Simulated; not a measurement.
All-electron atom: Au56+ in [Ar] 3d5. Calculated with a radial shooting solver on a logarithmic mesh with Libxc functionals: scalar-relativistic Kohn-Sham, SCAN, spin-polarised, spherical densities, finite nucleus; open shells are filled with parallel spins first (spin-orbit coupling, left out, can overturn this in heavy ions); meta-GGA in the generalised Kohn-Sham scheme; Fermi nuclear charge, rms radius 5.4371 fm.

Unscreened Slater integrals over Kohn-Sham orbitals (cm^-1). They are taken over the spin-up orbitals.

\begin{tabular}{lr}
integral & value \\ \hline
F0(3d,3d) & 1269700 \\
F2(3d,3d) & 655960 \\
F4(3d,3d) & 424260 \\
F0(3d,3p) & 1179300 \\
F2(3d,3p) & 566440 \\
G1(3d,3p) & 603180 \\
G3(3d,3p) & 404390 \\
F0(3d,3s) & 1175600 \\
G2(3d,3s) & 473760 \\
F0(3d,2p) & 1608100 \\
F2(3d,2p) & 485590 \\
G1(3d,2p) & 455950 \\
G3(3d,2p) & 262560 \\
F0(3p,3p) & 1127500 \\
F2(3p,3p) & 563690 \\
F0(3p,3s) & 1122500 \\
G1(3p,3s) & 730880 \\
F0(3p,2p) & 1496200 \\
F2(3p,2p) & 379460 \\
G0(3p,2p) & 152560 \\
G2(3p,2p) & 168050 \\
F0(3s,3s) & 1120100 \\
F0(3s,2p) & 1466300 \\
G1(3s,2p) & 151550 \\
F0(2p,2p) & 3132100 \\
F2(2p,2p) & 1477800 \\
\end{tabular}

Derived for the open shells (J is the average intra-shell exchange parameter used in DFT+U). 3d: Racah B = F2/49 - 5 F4/441 = 8577 cm^-1, C = 35 F4/441 = 33670 cm^-1, C/B = 3.93, F4/F2 = 0.647, J = (F2 + F4)/14 = 77160 cm^-1.

Run time: the calculation behind this took 0.11 s of wall time on one thread (processor not recorded).
